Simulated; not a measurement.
Reactions of `C=C(C=S)CF`.

Gas-phase electronic energies from the program, PBE0-D4/def2-TZVP geometries. CCSD(T)/CBS is the MP2 limit (def2-TZVPP, def2-QZVPP) plus CCSD(T) − MP2 in def2-TZVPP, frozen cores. This one scheme is used for every species. Functionals use def2-TZVPP. def2 core potentials past Kr. For Br, Sn outer-core shells are correlated without core-valence functions, which leaves a few kJ/mol of doubt a bond. Scalar relativity is left out up to krypton. One conformer a species, not always the lowest.

```csv
reaction,CCSD(T)/CBS(def2) (kJ/mol)
`C=C(C=S)CF` + NH₃ → `C=C(N)CF` + `C=S`,53
`C=C(C=S)CF` + `[Br][SnH3]` → `F[CH2][SnH2][Br]` + `C=CC=S`,13
`C=C(C=S)CF` + CH₃SH → `CSC=S` + `C=CCF`,?
`C=C(C=S)CF` + `CC#CO` → `CC#COC=S` + `C=CCF`,46
`C=C(C=S)CF` + `[SiH3]S` → `FCS[SiH3]` + `C=CC=S`,27
```

Fill in the missing values. (Best estimate.)

The calculation gave: `C=C(C=S)CF` + CH₃SH → `CSC=S` + `C=CCF`: +9.4 kJ/mol.

Largest T1 diagnostic: 0.016, for `C=S`.

Wall-clock times of runs on species here: PBE0-D4/def2-TZVP vibrational analysis (11 runs), 7.5 s to 2.3 min each. They ran on 2 to 4 threads of various AMD EPYC, Arm Neoverse and Intel Xeon processors (where recorded). Some shared hosts; development build.
